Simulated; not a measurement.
Q: Coulomb parameter of the 5f shell of the nobelium ion No2+ in the model configuration [Rn] 5f13 7s1, as a second difference U = [E(n + 1) + E(n - 1) - 2 E(n)] / (1)^2 with all orbitals relaxed. "Bare": the charge of the atom changes with n. "Screened": the 7s shell takes up the change at fixed total charge, which measures U(5f,5f) + U(7s,7s) - 2 U(5f,7s). Calculated with a radial shooting solver on a logarithmic mesh with Libxc functionals: Dirac Kohn-Sham, PBE, spin-unpolarised, spherical densities, point nucleus; open shells are shared between the two j in proportion to 2j + 1. Estimate both.

A: U(bare) = 15.462 eV, U(screened by 7s) = 4.900 eV.

Cost: 5 timed runs behind this needed 0.29 to 0.3 s of wall time each (median 0.29 s), on one thread (processor not recorded).
